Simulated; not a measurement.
Exchange energies: the exact (Fock) value of the Kohn-Sham orbitals and density-functional approximations, as 100 (|E| - |E exact|)/|E exact|, negative where the magnitude is too small. Species: U30+ [Kr] 4d10 4f14 5s2; Eu [Xe] 4f7 6s2. Method: non-relativistic Kohn-Sham, PBE, spin-polarised, spherical densities, point nucleus; computed with a radial shooting solver on a logarithmic mesh with Libxc functionals. Every spin shell is full or empty, so the densities are truly spherical. Functionals are evaluated on that one density, not self-consistently.

| functional | U30+ | Eu |
|---|---|---|
| exact (hartree) | -400.204 | -230.294 |
| LDA | -3.88 | -4.20 |
| B88 | 0.00 | +0.20 |
| PBE | -0.40 | -0.24 |
| revPBE | -0.29 | -0.13 |
| RPBE | -0.25 | -0.08 |
| AM05 | -3.63 | -3.94 |
| SOGGA | -1.85 | -1.90 |
| G96 | +0.41 | +0.55 |
| APBE | +0.18 | +0.43 |
| r2SCAN | -0.27 | -0.04 |

Timing: of two timed runs behind this, the shorter needed 0.33 s of wall time and the longer 0.39 s, on one thread (processor not recorded).
